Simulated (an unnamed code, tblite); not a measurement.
Cost and result up the ladder for cis-HfF2(guanMe)2 (C₁₀H₂₄F₂HfN₆) (43 atoms). Charge 0, multiplicity 1. Geometry: r2SCAN-D4/def2-SVP.

```xyz
43

Hf   -0.238   -1.024    1.545
F    -1.464   -2.482    1.952
F     0.655   -0.986    3.275
N    -1.560    0.002    0.022
C    -1.602    0.051   -1.420
C    -1.737    1.084    0.790
N    -2.484    2.175    0.412
C    -3.661    2.035   -0.420
C    -2.159    3.515    0.851
N    -1.096    0.985    1.969
C    -1.512    1.673    3.171
H    -1.419    1.070   -1.813
H    -2.564   -0.301   -1.840
H    -0.821   -0.615   -1.827
H    -3.931    0.975   -0.504
H    -4.511    2.566    0.050
H    -3.521    2.450   -1.437
H    -1.144    3.535    1.268
H    -2.863    3.902    1.612
H    -2.184    4.202   -0.015
H    -1.272    1.045    4.043
H    -0.989    2.636    3.323
H    -2.599    1.875    3.183
N     0.779   -2.329    0.057
C     1.017   -3.752   -0.046
C     1.666   -1.392   -0.325
N     2.621   -1.589   -1.296
C     2.398   -2.470   -2.422
C     3.918   -0.950   -1.221
N     1.509   -0.242    0.341
C     1.867    1.040   -0.217
H     2.094   -4.001    0.004
H     0.612   -4.195   -0.974
H     0.511   -4.259    0.790
H     1.330   -2.709   -2.502
H     2.704   -1.960   -3.353
H     2.969   -3.415   -2.349
H     4.050   -0.493   -0.232
H     4.059   -0.172   -1.996
H     4.712   -1.709   -1.353
H     1.107    1.786    0.075
H     2.839    1.421    0.152
H     1.915    1.021   -1.323
```

The unnamed code on 2 threads of AMD EPYC 7R13 on a shared host and a share (18 GiB) of an NVIDIA H100 80GB HBM3; xTB runs through tblite on one thread. Times are rough, summed over both states, and most runs start from the orbitals of an earlier one. PBE0-D4/def2-TZVP serves as the yardstick here, not as an exact answer. The other state is a triplet.

In the def2 sets Hf takes a core potential; there is no spin–orbit coupling. The xTB rows come from tblite. Single mean-field runs in def2-TZVP are fitted with def2-universal-jkfit.

xTB has no spin-polarisation term.

```csv
level,functions,vertical triplet (eV),difference from PBE0-D4/def2-TZVP (eV)
GFN2-xTB,105,3.58,-0.76
GFN1-xTB,129,2.88,-1.45
r2SCAN-D4/def2-TZVP (with forces),742,4.12,-0.21
PBE0-D4/def2-TZVP,742,4.33,0.00
PBE-D4/def2-TZVP (with forces),742,3.90,-0.44
```

Task: Estimate how long each takes.

Result: PBE-D4/def2-TZVP (with forces) 24 s; PBE0-D4/def2-TZVP 27 s; r2SCAN-D4/def2-TZVP (with forces) 33 s. On shared hardware such times vary by a factor of up to 3.

Wall-clock times with 43 atoms in the input: PBE-D4/def2-TZVP single point in the unnamed code (2 runs), 9 to 15 s each on one NVIDIA H100 GPU, with 2 threads; PBE0-D4/def2-TZVP single point in the unnamed code (2 runs), 12 to 16 s each on one NVIDIA H100 GPU, with 2 threads; r2SCAN-D4/def2-TZVP single point in the unnamed code (2 runs), 14 to 19 s each on one NVIDIA H100 GPU, with 2 threads. They ran on 2 threads of AMD EPYC 7R13, plus one NVIDIA H100 GPU. Each time covers all that its run computed. The machines and some GPUs were shared, so the times are rough. The unnamed code was a development build.
